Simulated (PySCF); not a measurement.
Level of theory: PBE0-D3(BJ)/def2-SVP geometry optimisation, gas phase in PySCF. Rigid rotors, one computed conformer each.

Species:
1. `[GeH3:1][O:2][BH:3][AsH2:4]` with Ge1–O2–B3–As4 4°, O2–B3–As4–H -41° and -135°
2. `[AsH2:1][BH:2][CH:3]1[CH2:4][CH2:5]1` with H–As1–B2–C3 -138° and -41°, As1–B2–C3–C4 -144°
3. `[CH3:1][C@H:2]([CH2:3][As:4]([CH3:5])[CH3:6])[O:7][CH:8]([F:9])[F:10]` with C1–C2–C3–As4 -175°, C2–C3–As4–C5 -160°, C1–C2–O7–C8 -90°, C2–O7–C8–F9 169°

Rotational constants (MHz) and dipole components (D):

| set | A | B | C | μa | μb | μc |
| --- | --- | --- | --- | --- | --- | --- |
| P | 7410 | 921.5 | 834.1 | 1.88 | 1.20 | 0.44 |
| Q | 1492 | 553.3 | 475.6 | 0.64 | 2.86 | 2.11 |
| R | 13374 | 1088 | 1077 | 1.57 | 0.45 | 0.40 |

Q: Which set belongs to which species?

A: P = 1, Q = 3, R = 2.

- 1 (set P): mass 181.9 u, 4 heavy atoms, longest extent 6.1 Å, near-prolate asymmetric top, Ia, Ib, Ic = 68.2, 548.4, 605.9 u·Å².
- 2 (set R): mass 130.0 u, 5 heavy atoms, longest extent 6.2 Å, Ia, Ib, Ic = 37.8, 464.3, 469.3 u·Å².
- 3 (set Q): mass 214.0 u, 10 heavy atoms, longest extent 7.3 Å, C1, asymmetric top, Ia, Ib, Ic = 338.6, 913.5, 1062.6 u·Å².

Each constant is 505379 MHz·u·Å² over a principal moment. Point groups hold within 0.08 Å; constants that symmetry makes equal can differ a little in the computed geometry, and forbidden dipole components can keep a residue. No structure here is proved a minimum.

Timing: 3 timed runs behind this (PBE0-D3(BJ)/def2-SVP geometry optimisation; inputs of 10 to 23 atoms) needed 50 s to 10 min of wall time each, on one thread of Arm Neoverse N1 (where recorded). Some hosts were shared, so the times are rough.
